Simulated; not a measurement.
Np V, configuration [Rn] 5f3.

All-electron calculation, scalar-relativistic Kohn-Sham, exchange-only r2SCAN, spin-unpolarised, spherical densities, finite nucleus; meta-GGA in the generalised Kohn-Sham scheme; Fermi nuclear charge, rms radius 5.7436 fm. Program: a radial shooting solver on a logarithmic mesh with Libxc functionals.

Energy parts (eV):
| part | energy |
|---|---|
| total | -782146.89 |
| kinetic | 923009.98 |
| electron-nucleus | -1979301.69 |
| Hartree | 287051.33 |
| exchange | -12906.51 |

Orbitals (lengths in bohr, moments of r in powers of bohr; r(max) is where P^2 peaks):
\begin{tabular}{lrrr}
orbital & occ. & eigenvalue (eV) & r(max) \\ \hline
1s & 2 & -119198.1 & 0.007970 \\
2s & 2 & -22450.73 & 0.04750 \\
2p & 6 & -18597.17 & 0.04070 \\
3s & 2 & -5734.284 & 0.1344 \\
3p & 6 & -4663.312 & 0.1374 \\
3d & 10 & -3744.632 & 0.1126 \\
4s & 2 & -1509.610 & 0.2994 \\
4p & 6 & -1158.455 & 0.3202 \\
4d & 10 & -807.5862 & 0.3233 \\
4f & 14 & -438.2680 & 0.2811 \\
5s & 2 & -368.6178 & 0.6220 \\
5p & 6 & -259.6720 & 0.6899 \\
5d & 10 & -144.2414 & 0.7768 \\
5f & 3 & -39.4437 & 0.9989 \\
6s & 2 & -86.7033 & 1.316 \\
6p & 6 & -59.0398 & 1.548 \\
\end{tabular}

The highest occupied level is 5f at -39.444 eV. The density falls to 0.001 e/bohr^3 at r = 3.39 bohr. The electron density at the nucleus is 7.464e+06 e/bohr^3 (large components only).

Cost: the run behind this took 0.18 s (wall time) on one thread of Arm Neoverse N1. The host was shared with other jobs.
